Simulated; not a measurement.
Starting geometry of a relaxation: K(OH) (intended: SMILES [OH][K]), every atom displaced at random, sigma 0.20 A.

```xyz
3

K     -1.0380    -0.8444    -0.6625
O      0.5117     0.0559     0.2994
H      0.5263     0.7885     0.3630
```
Charge 0, spin multiplicity 1.

Calculation: frozen-core CCSD(T)/def2-TZVP, restricted as run.

After 7 energy evaluations the energy has fallen by 68.8 kcal/mol and the intended bonds are there. Against the start: No longer counted as bonds: K1–H3 (2.48 → 3.19 Å). The end point (C∞v): minimum.

Final geometry:
```xyz
3

K     -1.1788    -1.1390    -0.7659
O      0.2771     0.2677     0.1800
H      0.9016     0.8712     0.5858
```

Frozen core orbitals: 6, fewer than the noble-gas cores hold. Bonds are judged by distance (1.2 times the sum of covalent radii, 1.32 for bridging hydrogen, 1.5 where pieces are held stiffly; atoms across a flat four-ring of two O, N, S or halogen bridges, and doubly bridged s-block atoms, are not joined).
